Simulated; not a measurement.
Es LXXXVI, 14 electrons, occupied as [Ne] 3s2 3p2.

Calculated with a radial shooting solver on a logarithmic mesh with Libxc functionals: scalar-relativistic Kohn-Sham, SCAN, spin-polarised, spherical densities, finite nucleus; open shells are filled with parallel spins first (spin-orbit coupling, left out, can overturn this in heavy ions); meta-GGA in the generalised Kohn-Sham scheme; Fermi nuclear charge, rms radius 5.85 fm (estimated from 0.836 A^(1/3) + 0.57 fm).

Energy parts (hartree):
total: -23521.0916
kinetic: 30411.4014
electron-nucleus: -55318.2376
Hartree: 1617.9623
exchange-correlation: -232.2177

Orbitals (lengths in bohr, moments of r in powers of bohr; <r^-3> diverges for s and p1/2; r(90%) holds 90 % of the orbital's charge):
orbital,occ.,eigenvalue (hartree),<r^-3>,<r>,<r^4>,r(90%)
1s up,1,-5429.082,-,0.01219,1.309e-07,0.0228
1s down,1,-5428.594,-,0.01219,1.309e-07,0.0228
2s up,1,-1288.304,-,0.05064,0.00001644,0.0793
2s down,1,-1287.962,-,0.05064,0.00001642,0.0793
2p up,3,-1099.278,67040,0.04805,0.00001588,0.0786
2p down,3,-1098.765,67010,0.04805,0.00001585,0.0786
3s up,1,-518.4536,-,0.1241,0.0004587,0.181
3s down,1,-516.4857,-,0.1242,0.0004599,0.181
3p up,2,-464.1020,19770,0.1270,0.0005308,0.189

The highest occupied level is 3p up at -12628.9 eV. The electron density at the nucleus is 1.251e+07 e/bohr^3 (large components only). For comparison, the ionisation energy in NIST's Atomic Spectra Database is 13810 eV (theoretical). In exact Kohn-Sham theory the highest level is minus the ionisation energy, but local and semilocal functionals leave it too shallow, through self-interaction and a potential that decays too fast; potentials with the right tail come closer. Summed over all electrons, <r^2> = 0.09616 bohr^2, which gives a Langevin (diamagnetic) susceptibility term of -0.0762 x 10^-6 cm^3/mol. The density falls to 0.001 e/bohr^3 at r = 0.40 bohr. The spin density at the nucleus is -34.1 e/bohr^3 (1s -543.0, 2s 433.9, 3s 74.9). Spin moment in Bohr magnetons: 2.

Empty levels of this run are not shown, since the potential may be unsettled where no density lies.

Run time: the run behind this took 0.2 s (wall time) on one thread (processor not recorded).
